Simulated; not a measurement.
Reactions of C$_{2}$H$_{8}$N$_{2}$S (`CSC(N)N`).

Program: an electronic-structure code. Geometries: PBE0-D4/def2-TZVP. ΔE: electronic, gas phase. CCSD(T)/CBS adds triple-zeta CCSD(T) − MP2 to the extrapolated MP2 energy (def2 sets, frozen cores). This one scheme is used for every species, atoms too. For atomizations the MP2-based limit and the directly extrapolated one differ by several kJ/mol either way, and by 10 to 25 for some Ge, Se and Sn compounds, so smaller differences from it don't rank the levels. DFT in def2-TZVPP. B3LYP here is the variant with VWN-RPA as its local correlation; programs differ in this. No spin–orbit coupling; open shells (•) take unrestricted orbitals. Spin–orbit coupling would lower the free atoms: a little for C, S. def2 core potentials past Kr. Bonds to Hf are less sure, by a few kJ/mol each and by 10 to 20 or more in all where they break to atoms, as the def2 sets lack core-valence functions. Each species was taken in one conformer, which may not be the lowest.

| reaction | B3LYP-D4 (kcal/mol) | CCSD/CBS(def2) (kcal/mol) | CCSD(T)/CBS(def2) (kcal/mol) |
| --- | --- | --- | --- |
| `CSC(N)N` + H₂O → `NC(N)O` + CH₃SH | 1.3 | 1.3 | 2.5 |
| `CSC(N)N` + H₂ → `CSCN` + NH₃ | -19.1 | -20.8 | -19.5 |
| `CSC(N)N` + `C#CN[SiH3]` → `C#CN(C)[SiH3]` + `NC(N)S` | 4.8 | 5.2 | 5.3 |
| `CSC(N)N` + H₂S → `NC(N)S` + CH₃SH | 1.3 | 1.0 | 1.4 |
| `CSC(N)N` → 2 C• + 8 H• + 2 N• + S• | 1110.1 | 1087.4 | 1105.8 |
| `CSC(N)N` + H–F → `CSC(N)F` + NH₃ | -4.7 | -2.7 | -2.1 |
| `CSC(N)N` → `[CH2]` (triplet) + `NC(N)S` | 100.7 | 99.1 | 102.2 |
| `CSC(N)N` + `[OH][Hf]([F])([SH])[Cl]` → `C[S][Hf]([OH])([F])[Cl]` + `NC(N)S` | 3.4 | 3.3 | 3.4 |

Largest T1 diagnostic: 0.015, for `[OH][Hf]([F])([SH])[Cl]`.

Wall times of runs on species here (2 to 13 atoms): PBE0-D4/def2-TZVPP single point (16 runs), 0.05 to 4 s each on 2 to 4 threads, plus one NVIDIA H100 GPU for one of the runs; PBE0-D4/def2-TZVP vibrational analysis (14 runs), 0.15 s to 3.3 min each on 2 to 4 threads. They ran on various AMD EPYC, Arm Neoverse and Intel Xeon processors (where recorded). Some hosts and some GPUs were shared with other jobs. The program was a development build.
